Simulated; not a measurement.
Consider the redistribution: `N[Si](O)(O)[TeH]` + `C=C[CH2][GeH3]` → `C=C[Si](N)(O)O` + `[GeH3][CH2][TeH]`.

Isolated molecules relaxed with PBE0-D4/def2-TZVP; ΔE leaves out vibrations. CCSD(T)/CBS is the MP2 limit (def2-TZVPP, def2-QZVPP) plus CCSD(T) − MP2 in def2-TZVPP, frozen cores. DFT in def2-TZVPP. Elements past krypton have def2 core potentials. For Ge, Te outer-core shells are correlated without core-valence functions, which leaves a few kJ/mol of doubt a bond. Scalar relativity is left out up to krypton. Each species was taken in one conformer, which may not be the lowest.

Problem. Is it downhill or uphill in electronic energy at CCSD(T)/CBS, and by how much? (Estimate.)

Solution. The program gave: Uphill: ΔE = +62.2 kJ/mol.

Problem. What do these levels give: PBE-D4, r2SCAN-D4, B2PLYP, MP2/def2-TZVPP, SCS-MP2/def2-TZVPP, CCSD/def2-TZVPP, CCSD(T)/def2-TZVPP, HF/def2-QZVPP, MP2/def2-QZVPP, HF/CBS(def2), MP2/CBS(def2), CCSD/CBS(def2)? (An estimate is asked.)

Solution. Computed: PBE-D4 75.2, r2SCAN-D4 73.0, B2PLYP 64.7, MP2/def2-TZVPP 63.5, SCS-MP2/def2-TZVPP 59.1, CCSD/def2-TZVPP 58.7, CCSD(T)/def2-TZVPP 58.2, HF/def2-QZVPP 62.8, MP2/def2-QZVPP 65.4, HF/CBS(def2) 62.7, MP2/CBS(def2) 67.4, CCSD/CBS(def2) 62.7 kJ/mol.

Largest T1 diagnostic among the species: 0.011.

Wall-clock times of runs on species here (9 to 13 atoms): PBE-D4/def2-TZVPP single point (4 runs), 1.7 to 4.5 s each on 2 to 4 threads, plus one NVIDIA H100 GPU for one of the runs; PBE0-D4/def2-TZVP vibrational analysis (2 runs), 1.8 to 3.4 min each on 4 threads. They ran on various AMD EPYC, Arm Neoverse and Intel Xeon processors (where recorded). Some hosts and some GPUs were shared, and the program was a development build.
